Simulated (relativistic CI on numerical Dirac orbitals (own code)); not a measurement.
**One change at a time: U LXIV**

Base calculation: Dirac-Coulomb-Breit CI, KLI orbitals optimised for each configuration, model QED, unscaled Slater integrals.

Configurations in the expansion (outside the closed core [Ar]): 3d10 4s, 3d10 4p, 3d10 4d, 3d10 4f, 3d10 5s, 3d10 5p, 3d10 5d, 3d10 5f, 3d10 5g, 3d9 4p2, 3d9 4s2, 3d10 6s, 3d8 4s 4p2, 3d10 6p, 3d9 4p 4d, 3d10 6d. Levels of other configurations are missing.

The lowest level and the first level of each name with at least 55 % of one term (blank where a level has no safe partner in the second run):

| Level | Base (eV) | Shift (eV) |
| --- | --- | --- |
| 3d10 4s 2S_1/2 | 0.00 | 0.00 |
| 3d10 4p 2P°_1/2 | 146.35 | +0.07 |
| 3d10 4p 2P°_3/2 | 469.41 | +0.07 |
| 3d10 4d 2D_3/2 | 681.46 | 0.00 |
| 3d10 4d 2D_5/2 | 747.71 | 0.00 |
| 3d10 4f 2F°_5/2 | 969.79 | -0.26 |
| 3d10 4f 2F°_7/2 | 989.51 | -0.26 |
| 3d10 5s 2S_1/2 | 1826.14 | -0.35 |
| 3d10 5p 2P°_1/2 | 1897.84 | -0.30 |
| 3d10 5p 2P°_3/2 | 2051.69 | -0.31 |
| 3d10 5d 2D_3/2 | 2154.12 | -0.35 |
| 3d10 5d 2D_5/2 | 2186.64 | -0.34 |
| 3d10 5f 2F°_5/2 | 2286.15 | -0.44 |
| 3d10 5f 2F°_7/2 | 2297.19 | -0.44 |
| 3d10 5g 2G_7/2 | 2351.57 | -0.59 |
| 3d10 5g 2G_9/2 | 2356.44 | -0.58 |
| 3d9 4s2 2D_5/2 | 2671.24 | -0.30 |
| 3d10 6s 2S_1/2 | 2744.58 | -0.40 |
| 3d10 6p 2P°_1/2 | 2784.59 | -0.35 |
| 3d9 4s2 2D_3/2 | 2859.49 | +0.13 |
| 3d10 6p 2P°_3/2 | 2869.88 | -0.39 |
| 3d10 6d 2D_3/2 | 2927.00 | -0.40 |

At this charge energies of transitions that change n are usually good to better than 1 %, and those within a shell (Δn = 0) to a few per cent.

Problem. One thing was changed in a second run, which moved the levels as shown. Which?
A. configuration mixing switched off
B. valence Slater integrals scaled by 0.9
C. one mean potential for all configurations
D. QED terms removed
E. Breit term removed

Solution. C. One mean potential for all configurations. One potential for all configurations removes the relaxation of the orbitals, which moves whole configurations and changes the integrals a little.

LS names give the leading component of a level, which can be under half, so a name can repeat, a term be missing and a line seem to break the LS rules.

Of two timed runs behind this, the shorter took 0.54 s of wall time and the longer 0.89 s, on one thread (processor not recorded).
